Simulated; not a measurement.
Lu VII, 65 electrons, occupied as [Xe] 4f(5/2: 6, 7/2: 5) (not the ground configuration).

Method: Dirac Kohn-Sham, PBE, spin-unpolarised, spherical densities, finite nucleus; Fermi nuclear charge, rms radius 5.37 fm; computed with a radial shooting solver on a logarithmic mesh with Libxc functionals.

Energy parts (eV):
part                      energy
total                 -396472.45
kinetic                441874.66
electron-nucleus      -979448.54
Hartree                149219.46
exchange-correlation    -8118.03

Orbitals (lengths in bohr, moments of r in powers of bohr; <r^-3> diverges for s and p1/2; r(90%) holds 90 % of the orbital's charge):
orbital  occ.  eigenvalue (eV)  <1/r>  r(90%)  <r^-3>
1s1/2       2        -63242.84  82.18  0.0351       -
2s1/2       2        -10843.85  19.88   0.127       -
2p1/2       2        -10355.77  19.85   0.112       -
2p3/2       4        -9238.553  16.96   0.122   14140
3s1/2       2        -2538.637  7.290   0.312       -
3p1/2       2        -2322.422  7.206   0.304       -
3p3/2       4        -2084.198  6.462   0.324    3142
3d3/2       4        -1716.606  6.350   0.296   539.1
3d5/2       6        -1664.627  6.171   0.302   465.1
4s1/2       2        -586.6190  3.067   0.684       -
4p1/2       2        -498.3503  2.960   0.702       -
4p3/2       4        -443.4040  2.703   0.747   726.1
4d3/2       4        -297.9056  2.491   0.800   108.7
4d5/2       6        -287.7416  2.429   0.816   92.08
5s1/2       2        -145.2253  1.229    1.56       -
5p1/2       2        -118.0774  1.122    1.71       -
5p3/2       4        -108.9489  1.040    1.81   120.6
4f5/2       6        -107.7204  1.992    1.03   16.48
4f7/2       5        -105.9393  1.967    1.05   15.81

The highest occupied level is 4f7/2 at -105.94 eV. The density falls to 0.001 e/bohr^3 at r = 2.68 bohr. The electron density at the nucleus is 1.112e+06 e/bohr^3.

Time and hardware: the calculation behind this needed 0.32 s of wall time on one thread (processor not recorded).
